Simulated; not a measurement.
Species: Co2+. Configuration: [Ne] 3s2 3p4 3d9 (not the ground configuration).

Method: scalar-relativistic Kohn-Sham, r2SCAN, spin-unpolarised, spherical densities, finite nucleus; meta-GGA in the generalised Kohn-Sham scheme; Fermi nuclear charge, rms radius 3.7875 fm; computed with a radial shooting solver on a logarithmic mesh with Libxc functionals.

Energy parts (Ry):
total: -2776.00405
kinetic: 2811.88615
electron-nucleus: -6613.02527
Hartree: 1142.38383
exchange-correlation: -117.24876

Orbitals (lengths in bohr, moments of r in powers of bohr):
\begin{tabular}{lrrrr}
orbital & occ. & eigenvalue (Ry) & <1/r> & <r^4> \\ \hline
1s & 2 & -562.1574 & 27.03 & 0.00004647 \\
2s & 2 & -68.48162 & 5.837 & 0.01026 \\
2p & 6 & -58.81679 & 5.714 & 0.007794 \\
3s & 2 & -9.34439 & 1.833 & 0.7634 \\
3p & 4 & -6.53791 & 1.690 & 1.052 \\
3d & 9 & -2.12230 & 1.335 & 3.958 \\
\end{tabular}

The highest occupied level is 3d at -28.875 eV. Summed over all electrons, <r^2> = 16.44 bohr^2, which gives a Langevin (diamagnetic) susceptibility term of -13 x 10^-6 cm^3/mol.

Run time: the run behind this took 0.11 s on one thread (processor not recorded).
